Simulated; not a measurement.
Species: the protactinium ion Pa5+. Configuration: [Rn]. Calculated with a radial shooting solver on a logarithmic mesh with Libxc functionals: Dirac Kohn-Sham, PBE, spin-unpolarised, spherical densities, finite nucleus; Fermi nuclear charge, rms radius 5.6995 fm.

Normalised radial functions P(r) = r R(r) (large component), r in bohr:

r           5p1/2    5p3/2    5d3/2
0.001326   0.0311   0.0048   0.0001
0.001769   0.0411   0.0081   0.0002
0.002378   0.0553   0.0137   0.0004
0.003172   0.0743   0.0228   0.0009
0.004265   0.1015   0.0378   0.0017
0.005688   0.1376   0.0609   0.0034
0.007648   0.1869   0.0969   0.0068
0.0102     0.2472   0.1475   0.0134
0.01371    0.3179   0.2167   0.0266
0.01829    0.3817   0.2954   0.0509
0.02459    0.4133   0.3684   0.0955
0.03306    0.3639   0.3916   0.1694
0.0441     0.1911   0.3091   0.2735
0.05929   -0.1195   0.0720   0.3975
0.07908   -0.4476  -0.2666   0.4794
0.1063    -0.5674  -0.5284   0.4209
0.1418    -0.2456  -0.4205   0.1365
0.1906     0.4265   0.1436  -0.3335
0.2543     0.8247   0.7111  -0.6708
0.3419     0.3759   0.6127  -0.5107
0.456     -0.6645  -0.2612   0.1804
0.613     -1.3919  -1.1756   0.9661
0.8176    -1.2339  -1.3098   1.2428
1.099     -0.6108  -0.7887   0.9335
1.478     -0.1692  -0.2705   0.4410
1.971     -0.0255  -0.0524   0.1317
2.65      -0.0016  -0.0045   0.0208
3.535     0.0000  -0.0002   0.0016
4.752     0.0000  0.0000   0.0000

5p1/2: eigenvalue -289.21 eV, 3 radial nodes at r = 0.0535, 0.159, 0.382 bohr, <r> = 0.710 bohr, 90 % of the charge inside 1.01 bohr. 5p3/2: eigenvalue -238.68 eV, 3 radial nodes at r = 0.0633, 0.179, 0.424 bohr, <r> = 0.788 bohr, 90 % of the charge inside 1.12 bohr. 5d3/2: eigenvalue -151.51 eV, 2 radial nodes at r = 0.155, 0.428 bohr, <r> = 0.883 bohr, 90 % of the charge inside 1.28 bohr.

The run behind this took 0.18 s of wall time on one thread (processor not recorded).
